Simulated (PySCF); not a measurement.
Molecule: `C=C1[Se]C=C[Se]1`, C₄H₄Se₂.

Geometry (Å), atoms numbered from 1 in this order:
```xyz
10

C     2.261    0.287    0.245
C     0.942    0.120    0.254
Se    0.106   -1.585    0.530
C    -1.631   -0.868    0.385
C    -1.797    0.434    0.161
Se   -0.297    1.561   -0.009
H     2.703    1.257    0.087
H     2.933   -0.541    0.395
H    -2.447   -1.565    0.492
H    -2.763    0.905    0.067
```

Frames of a GFN2-xTB Langevin trajectory at 400 K; GIAO PBE0/pcSseg-1 shieldings in PySCF, gas phase, non-relativistic; equivalent atoms averaged within each frame.

Scale: 13C (σref 186.93), 1H (σref 31.72) against TMS; 77Se (σref 1758.31) against Me2Se (reference shieldings calculated alike). The references are static minima.

Question: How do the shifts (ppm) fluctuate along the trajectory?

Answer: 
| time (fs) | C2 | C4/C5 | C1 | Se3/Se6 | H9/H10 | H7/H8 |
| --- | --- | --- | --- | --- | --- | --- |
| optimised geometry | 164.4 | 130.6 | 112.4 | 638 | 6.14 | 5.88 |
| 250 | 160.2 | 145.4 | 117.1 | 723 | 6.40 | 6.34 |
| 425 | 159.7 | 134.1 | 110.4 | 748 | 6.13 | 5.77 |
| 625 | 170.8 | 133.5 | 128.0 | 720 | 6.36 | 6.94 |
| 800 | 173.6 | 148.2 | 108.3 | 732 | 6.55 | 5.85 |
| 1000 | 168.3 | 134.4 | 113.0 | 755 | 6.74 | 6.25 |
| mean of frames | 166.5 | 139.1 | 115.4 | 736 | 6.44 | 6.23 |
| standard deviation | 6.3 | 7.1 | 7.8 | 15 | 0.23 | 0.47 |

5 frames give an uncertainty of the mean of about the standard deviation over 2.2 at best, since frames this close in time may not be independent; classical motion lacks zero-point vibration, and the reference would need the same averaging.

Run times: 6 timed runs behind this (PBE0/pcSseg-1 NMR shielding; inputs of 10 atoms) took 19 to 25 s of wall time each (median 19 s), on one thread of Arm Neoverse V1 (where recorded). Some hosts were shared with other jobs.
